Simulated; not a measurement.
All-electron atom: Ra in [Rn] 7s2.

Calculated with a radial shooting solver on a logarithmic mesh with Libxc functionals: non-relativistic Kohn-Sham, PBE, spin-polarised, spherical densities, point nucleus; relativity is left out, which matters for an element this heavy.

Energy parts (eV):
| part | energy |
|---|---|
| total | -628533.35 |
| kinetic | 628399.89 |
| electron-nucleus | -1492055.32 |
| Hartree | 246148.75 |
| exchange-correlation | -11026.67 |

Orbitals (lengths in bohr, moments of r in powers of bohr; <r^-3> diverges for s and p1/2; r(max) is where P^2 peaks; r(90%) holds 90 % of the orbital's charge):
orbital  occ.  eigenvalue (eV)      <r^2>  <r^-3>  r(90%)   r(max)
1s          2        -91562.10  0.0003947       -  0.0305  0.01141
2s          2        -15711.33   0.006084       -   0.110  0.06183
2p          6        -15174.10   0.004473   24480  0.0980  0.04788
3s          2        -3882.924    0.03695       -   0.262   0.1676
3p          6        -3623.024    0.03379    5479   0.254   0.1572
3d         10        -3137.688    0.02570   991.1   0.229   0.1228
4s          2        -940.8418     0.1693       -   0.553   0.3681
4p          6        -823.1611     0.1710    1376   0.560   0.3653
4d         10        -604.5428     0.1724   226.1   0.572   0.3539
4f         14        -303.9801     0.1701   55.90   0.592   0.3044
5s          2        -194.4879     0.7517       -    1.16   0.7725
5p          6        -151.0611     0.8343   302.9    1.23   0.8013
5d         10         -76.7145      1.102   39.57    1.44   0.8782
6s          2         -28.4800      3.946       -    2.68    1.708
6p          6         -17.1910      5.171   44.59    3.10    1.896
7s          2          -2.9922      30.67       -    7.57    4.588

The highest occupied level is 7s at -2.992 eV. The density falls to 0.001 e/bohr^3 at r = 5.72 bohr. The electron density at the nucleus is 4.911e+05 e/bohr^3. Virial ratio -V/T = 2.00021.

The calculation behind this took 0.28 s (wall time) on one thread (processor not recorded).
